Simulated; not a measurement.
Ne I, 10 electrons, occupied as [He] 2s1 2p6 3d1 (not the ground configuration).

All-electron calculation, scalar-relativistic Kohn-Sham, BLYP, spin-polarised, spherical densities, finite nucleus; open shells are filled with parallel spins first; Fermi nuclear charge, rms radius 3.0055 fm. Program: a radial shooting solver on a logarithmic mesh with Libxc functionals.

Energy parts (hartree):
| part | energy |
|---|---|
| total | -127.51712 |
| kinetic | 127.52422 |
| electron-nucleus | -302.98496 |
| Hartree | 59.87595 |
| exchange-correlation | -11.93232 |

Orbitals (lengths in bohr, moments of r in powers of bohr; r(max) is where P^2 peaks):
| orbital | occ. | eigenvalue (hartree) | r(max) | <1/r> |
|---|---|---|---|---|
| 1s up | 1 | -31.30107 | 0.1025 | 9.635 |
| 1s down | 1 | -31.25926 | 0.1026 | 9.631 |
| 2s up | 1 | -1.97403 | 0.6707 | 1.698 |
| 2p up | 3 | -1.11304 | 0.6020 | 1.546 |
| 2p down | 3 | -1.03772 | 0.6036 | 1.528 |
| 3d up | 1 | -0.02400 | 8.554 | 0.1144 |

The highest occupied level is 3d up at -0.653 eV. The electron density at the nucleus is 633.7 e/bohr^3 (large components only). Summed over all electrons, <r^2> = 122.3 bohr^2, which gives a Langevin (diamagnetic) susceptibility term of -96.9 x 10^-6 cm^3/mol. The spin density at the nucleus is 19.08 e/bohr^3 (1s 0.38, 2s 18.70). The density falls to 0.001 e/bohr^3 at r = 2.70 bohr. Spin moment in Bohr magnetons: 2.

Empty levels of this run are not shown, since the potential may be unsettled where no density lies.

The run behind this took 0.53 s (wall time) on one thread of Arm Neoverse V2. The host was shared, so the time is rough.
